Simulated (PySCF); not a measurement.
Members of one series of related molecules.

All values: PBE0/pcSseg-1 (PySCF) at GFN2-xTB geometries, gas phase, one conformer each.

Problem. Rank by the highest IAO charge on any atom, highest value first.
A. `CN(C)C1=CCOC1`
B. `ClCC1=CCOC1`
C. `O=S(=O)(C1=CCOC1)C(F)(F)F`
D. `FC(F)OC1=CCOC1`

Solution. C (+1.984 e), D (+0.616 e), B (+0.171 e), A (+0.153 e).

Problem. Rank by HOMO–LUMO gap, lowest first.
A. `CN(C)C1=CCOC1`
B. `ClCC1=CCOC1`
C. `O=S(=O)(C1=CCOC1)C(F)(F)F`
D. `FC(F)OC1=CCOC1`
E. `C=C(C)C1=CCOC1`

Solution. E (5.67 eV), C (5.91 eV), B (6.43 eV), A (6.62 eV), D (7.28 eV).

Problem. Rank by HOMO energy, lowest first.
A. `FC(F)OC1=CCOC1`
B. `C=C(C)C1=CCOC1`
C. `O=S(=O)(C1=CCOC1)C(F)(F)F`
D. `CN(C)C1=CCOC1`

Solution. C (-7.76 eV), A (-7.01 eV), B (-6.53 eV), D (-5.58 eV).

All values together:

```
                   SMILES    formula  μ (D)  HOMO (eV)  LUMO (eV)  lowest IAO charge (e)  highest IAO charge (e)  lowest Hirshfeld charge (e)  highest Hirshfeld charge (e)
           FC(F)OC1=CCOC1   C5H6F2O2   1.82      -7.01       0.27             -0.402 (O)              +0.616 (C)                   -0.154 (O)                    +0.210 (C)
           C=C(C)C1=CCOC1     C7H10O   1.97      -6.53      -0.86             -0.425 (C)              +0.156 (H)                   -0.161 (O)                    +0.055 (H)
              ClCC1=CCOC1    C5H7ClO   2.38      -6.93      -0.50             -0.405 (O)              +0.171 (H)                   -0.158 (O)                    +0.060 (H)
            CN(C)C1=CCOC1    C6H11NO   2.95      -5.58       1.03             -0.406 (O)              +0.153 (H)                   -0.160 (O)                    +0.051 (H)
O=S(=O)(C1=CCOC1)C(F)(F)F  C5H5F3O3S   3.54      -7.76      -1.85             -0.862 (O)              +1.984 (S)                   -0.294 (O)                    +0.485 (S)
```

Conformers: `[F:1][CH:2]([F:3])[O:4][C:5]1=[CH:6][CH2:7][O:8][CH2:9]1` with F1–C2–O4–C5 170°, C2–O4–C5–C6 8°; `[CH2:1]=[C:2]([CH3:3])[C:4]1=[CH:5][CH2:6][O:7][CH2:8]1` with C1–C2–C4–C5 180°; `[Cl:1][CH2:2][C:3]1=[CH:4][CH2:5][O:6][CH2:7]1` with Cl1–C2–C3–C4 -108°; `[O:1]=[S:2](=[O:3])([C:4]1=[CH:5][CH2:6][O:7][CH2:8]1)[C:9]([F:10])([F:11])[F:12]` with O1–S2–C4–C5 -156°.

Timing: 5 timed runs behind this (PBE0/pcSseg-1 NMR shielding; inputs of 14 to 19 atoms) took 9.6 to 66 s of wall time each (median 47 s), on one thread of Arm Neoverse V2 or Intel Xeon at 2.7 GHz (where recorded). Some hosts were shared with other jobs, which can slow a run.
